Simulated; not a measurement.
C$_{2}$H$_{5}$ClF$_{2}$Si (`FC[SiH](F)CCl`). Total charge 0; spin multiplicity 1.

```
atom   x (Å)   y (Å)   z (Å)
  F1  -1.862  -0.911  -0.640
  C2  -0.565  -1.383  -0.455
 Si3   0.645   0.057  -0.462
  F4   0.692   0.691  -1.931
  C5   0.065   1.379   0.727
 Cl6   0.174   0.660   2.361
  H7  -0.341  -2.097  -1.256
  H8  -0.525  -1.922   0.497
  H9   2.005  -0.412  -0.109
 H10  -0.973   1.664   0.555
 H11   0.687   2.274   0.711
```

Task: What are the harmonic wavenumbers in cm⁻¹ at PBE0-D4/def2-TZVP (finite differences of forces, unscaled)? (An estimate is asked.)

Result: The calculation gave: 50, 96, 119, 146, 222, 256, 387, 618, 668, 705, 750, 792, 825, 876, 912, 1065, 1114, 1191, 1248, 1319, 1430, 1455, 2253, 3046, 3098, 3100, 3163.

Task: Is this a minimum?

Result: Yes, all 27 modes are real.

Task: Give the ideal-gas thermochemistry at 298.15 K and 1 bar (rigid rotor, harmonic oscillator; point group C1, symmetry number 1).

Result: Zero-point energy 184.8 kJ/mol; H(298) − E = 208.2 kJ/mol; entropy 377.6 J/(mol·K), of which translation 169.6, rotation 119.7, vibration 88.2; G(298) − E = 95.6 kJ/mol. Modes under 100 cm⁻¹ are hindered rotations or soft bends, so the harmonic entropy is rough.

Wall times of runs on this molecule (11 atoms): PBE0-D4/def2-TZVP relaxation, 25 s; PBE0-D4/def2-TZVP vibrational analysis, 2.6 min. They ran on 4 threads of Intel Xeon Platinum 8488C. The hosts were shared, and the program was a development build.
